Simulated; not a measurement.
MgMe(SMe) (C₂H₆MgS). Total charge 0; triplet. Geometry PBE-D4/def2-SVP, that of the neutral singlet; atoms count from 1.

```csv
atom,x (Å),y (Å),z (Å)
Mg1,0.364,0.225,-0.798
C2,1.674,-1.131,-1.716
H3,1.156,-2.067,-2.014
H4,2.510,-1.415,-1.042
H5,2.125,-0.698,-2.635
S6,-1.104,1.760,0.168
C7,-1.589,0.943,1.754
H8,-1.926,-0.103,1.617
H9,-2.441,1.518,2.167
H10,-0.769,0.967,2.499
```

At PBE0-D4/def2-TZVP a singlet of charge 0 lies 4.04 eV below the triplet at the same geometry.

Question: Estimate the Mulliken populations from the PBE0/def2-TZVP orbitals of the program.

Answer: 
| atom | charge (e) | spin (α − β) |
| --- | --- | --- |
| Mg1 | 0.07 | 0.95 |
| C2 | -0.56 | 0.34 |
| H3 | 0.15 | 0.01 |
| H4 | 0.15 | 0.01 |
| H5 | 0.15 | 0.01 |
| S6 | -0.09 | 0.65 |
| C7 | -0.35 | -0.05 |
| H8 | 0.15 | 0.02 |
| H9 | 0.16 | 0.01 |
| H10 | 0.17 | 0.03 |
Mulliken values depend strongly on the basis.

Question: Where does the spin sit?

Answer: Summed by element: Mg 0.95, C 0.29, H 0.10, S 0.65, of 2 unpaired in all. Largest on single atoms: Mg1 0.95, S6 0.65, C2 0.34.

Question: And the Mayer bond orders between heavy atoms (over 0.3)?

Answer: Mg1–S6 0.60 (2.33 Å); S6–C7 1.02 (1.85 Å).
